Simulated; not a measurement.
Results of a calculation; reference values are marked as such.
Question: Neutral flerovium, 114 electrons, occupied as [Rn] 5f14 6d10 7s1 7p2 7d1 (a chosen configuration; the ground configuration is not known). Code: a radial shooting solver on a logarithmic mesh with Libxc functionals. Model: Dirac Kohn-Sham, LDA (Slater exchange, Perdew-Wang correlation), spin-unpolarised, spherical densities, finite nucleus; open shells fill j = l - 1/2 first; Fermi nuclear charge, rms radius 6.1 fm (estimated from 0.836 A^(1/3) + 0.57 fm). Some entries of the table are withheld. Estimate them.

orbital,occ.,eigenvalue (eV),r(max) (bohr),<1/r> (bohr^-1)
1s1/2,2,-200780.9,0.005027,194.6
2s1/2,2,-41160.05,0.03345,52.52
2p1/2,2,(1),0.02145,53.58
2p3/2,4,(2),0.03386,29.37
3s1/2,2,-11076.82,0.09667,18.28
3p1/2,2,(3),0.08755,18.44
3p3/2,4,(4),0.1115,12.00
3d3/2,4,-6896.672,0.08411,11.90
3d5/2,6,-6410.943,0.08991,10.98
4s1/2,2,-3194.121,0.2143,7.749
4p1/2,2,-2951.450,0.2082,7.708
4p3/2,4,-2117.506,0.2519,5.518
4d3/2,4,-1734.092,0.2378,5.353
4d5/2,6,-1602.125,0.2489,5.024
4f5/2,6,-1099.242,0.2027,4.815
4f7/2,8,-1060.175,0.2074,4.693
5s1/2,2,-847.2769,0.4257,3.587
5p1/2,2,-736.7754,0.4283,3.495
5p3/2,4,-493.8704,0.5101,2.644
5d3/2,4,-331.5445,0.5254,2.444
5d5/2,6,-297.6241,0.5481,2.307
6s1/2,2,-164.9320,0.8379,1.606
6p1/2,2,-123.8862,0.8751,(5)
5f5/2,6,-105.0345,0.5842,1.949
5f7/2,8,-97.6467,0.5964,1.898
6p3/2,4,-71.0372,1.066,(6)
6d3/2,4,(7),1.255,0.8811
6d5/2,6,(8),1.331,0.8150
7s1/2,1,-18.9883,(9),0.6041
7p1/2,2,-10.0664,2.175,(10)
7p3/2,0,-5.1841,2.909,(11)
7d3/2,1,-0.7171,7.805,0.1330
7d5/2,0,-0.6762,8.247,0.1258

Answer: 
(1) 2p1/2 eigenvalue (eV): -40220.10
(2) 2p3/2 eigenvalue (eV): -28220.40
(3) 3p1/2 eigenvalue (eV): -10592.09
(4) 3p3/2 eigenvalue (eV): -7682.423
(5) 6p1/2 <1/r> (bohr^-1): 1.499
(6) 6p3/2 <1/r> (bohr^-1): 1.134
(7) 6d3/2 eigenvalue (eV): -23.5836
(8) 6d5/2 eigenvalue (eV): -19.1852
(9) 7s1/2 r(max) (bohr): 1.885
(10) 7p1/2 <1/r> (bohr^-1): 0.4967
(11) 7p3/2 <1/r> (bohr^-1): 0.3536

Time and hardware: the calculation behind this took 0.32 s of wall time on one thread (processor not recorded).
